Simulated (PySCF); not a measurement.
In(H)(OH)2(NH3) (H6InNO2), SMILES N.[OH][InH][OH] (of its parts, which are bonded in the computed structure), neutral, multiplicity 1.

The structure is a stationary point at B3LYP-D3(BJ)/def2-SVP. The structure was generated by enumeration; whether it is a known compound was not checked. The def2 effective core potentials stand for the cores of In; spin–orbit coupling is left out. The values are those of a single conformer.

Computed with PySCF 2.14.0 with B3LYP-D3(BJ)/def2-SVP.

Frequencies are harmonic and unscaled.

```
mode  ν (cm⁻¹)  IR (km/mol)  moving atoms (share of kinetic energy)
----  --------  -----------  --------------------------------------
1           51          8.0                  O 48 %, N 26 %, H 21 %
2          106         68.8                  O 52 %, H 28 %, N 15 %
3          136         12.0                 O 61 %, H 20 %, In 16 %
4          183         37.5                                  H 89 %
5          204         30.9                                  H 89 %
6          227         19.8                          H 83 %, O 10 %
7          317         52.8                 N 60 %, H 25 %, In 13 %
8          430         66.9                                  H 93 %
9          443         75.0                                  H 91 %
10         551         79.5                          H 83 %, N 12 %
11         560         42.7                          O 84 %, In 9 %
12         569         48.8                         O 81 %, In 12 %
13         609         97.5                          H 80 %, N 15 %
14         762         65.2                                  H 93 %
15         772        101.1                                  H 92 %
16        1107        201.9                          H 83 %, N 17 %
17        1594         21.2                                  H 95 %
18        1642         16.7                                  H 95 %
19        1791        173.0                                  H 99 %
20        3423         22.1                                  H 97 %
21        3555         56.9                                  H 92 %
22        3604         34.1                           H 92 %, N 8 %
23        3836         25.6                                  H 94 %
24        3837         20.3                                  H 94 %
```
